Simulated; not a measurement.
`CC1(O)[SiH2]S1` + `[OH][Al]([OH])[O][SiH3]` → `C[O][Al]([OH])[O][SiH3]` + `OC1[SiH2]S1`  (substitution at a C–C bond)

Isolated molecules relaxed with PBE0-D4/def2-TZVP; ΔE leaves out vibrations. CCSD(T)/CBS is the MP2 limit (def2-TZVPP, def2-QZVPP) plus CCSD(T) − MP2 in def2-TZVPP, frozen cores. This one scheme is used for every species. Functionals use def2-TZVPP. B3LYP here is the variant with VWN-RPA as its local correlation; programs differ in this. One conformer a species, not always the lowest.

`CC1(O)[SiH2]S1`:

Cartesian coordinates in Å:
```
C -0.178 -1.433 -0.273
C 0.363 -0.071 0.049
O 1.471 -0.209 0.869
Si -0.708 1.451 0.053
S 0.647 1.032 -1.485
H 0.588 -2.034 -0.770
H -1.050 -1.368 -0.922
H -0.460 -1.937 0.655
H 1.852 0.657 1.042
H -2.162 1.377 -0.223
H -0.364 2.535 1.006
```

`[OH][Al]([OH])[O][SiH3]`:

```xyz
10

O     1.322    0.783   -1.859
Al    1.080    0.532   -0.210
O     2.270    1.009    0.887
O    -0.344   -0.190    0.298
Si   -1.810   -0.888    0.306
H     2.118    1.190   -2.198
H     2.185    0.889    1.831
H    -2.856    0.101   -0.071
H    -2.109   -1.401    1.669
H    -1.857   -2.025   -0.652
```

`C[O][Al]([OH])[O][SiH3]`:

Z-matrix (Å, degrees):
```
C
O 1 1.399
H 1 1.095 2 110.0
H 1 1.096 2 112.5 3 120.6
H 1 1.095 2 110.0 3 -118.8
Al 2 1.677 1 134.1 3 -120.6
O 6 1.675 2 120.8 1 -0.0
O 6 1.686 2 120.2 1 180.0
Si 7 1.623 6 164.7 2 -179.9
H 8 0.956 6 121.9 2 0.2
H 9 1.487 7 109.6 6 -177.9
H 9 1.488 7 110.6 6 -58.2
H 9 1.487 7 110.5 6 62.3
```

`OC1[SiH2]S1`:

```xyz
8

O    -1.464   -0.529    0.602
C    -0.094   -0.452    0.456
Si    0.611    0.931   -0.547
S     0.634   -1.058   -1.183
H    -1.718   -1.451    0.720
H     0.477   -0.877    1.280
H    -0.335    1.873   -1.182
H     1.888    1.564   -0.146
```

Task: Is it downhill or uphill in electronic energy at CCSD(T)/CBS, and by how much? (Best estimate.)

Result: Computed: Uphill: ΔE = +79.3 kJ/mol.

Task: What do these levels give: PBE0-D4, ωB97M-V, B3LYP, MP2/def2-TZVPP, MP2/def2-QZVPP, CCSD/CBS(def2)? (An estimate is asked.)

Result: The calculation gave: PBE0-D4 74.4, ωB97M-V 73.4, B3LYP 63.2, MP2/def2-TZVPP 84.7, MP2/def2-QZVPP 86.6, CCSD/CBS(def2) 75.5 kJ/mol.

Largest T1 diagnostic among the species: 0.013.

In def2-TZVPP, CCSD(T) changes the Hartree–Fock value by +22.1 kJ/mol (the triples alone add +3.8 kJ/mol) and MP2 changes it by +31.0 kJ/mol. The D4 term adds +5.3 kJ/mol with B3LYP and +2.6 kJ/mol with PBE0; it sums over pairs of atoms, weighted by their polarisabilities, and B3LYP, whose exchange is more repulsive, gets the larger term.

Wall-clock times of runs on species here (8 to 13 atoms): PBE0-D4/def2-TZVPP single point (4 runs), 2.7 to 4.4 s each on 2 to 4 threads, plus one NVIDIA H100 GPU for one of the runs; wB97M-V/def2-TZVPP single point (4 runs), 6.5 to 14 s each on 2 to 4 threads, plus one NVIDIA H100 GPU for one of the runs; CCSD(T)/def2-QZVPP single point, 27 s on one NVIDIA H100 GPU, with 2 threads; PBE0-D4/def2-TZVP vibrational analysis (3 runs), 93 s to 2.3 min each on 2 to 4 threads, plus one NVIDIA H100 GPU for one of the runs. They ran on various AMD EPYC and Arm Neoverse processors. The hosts and some GPUs were shared, so the times are rough. The program was a development build.
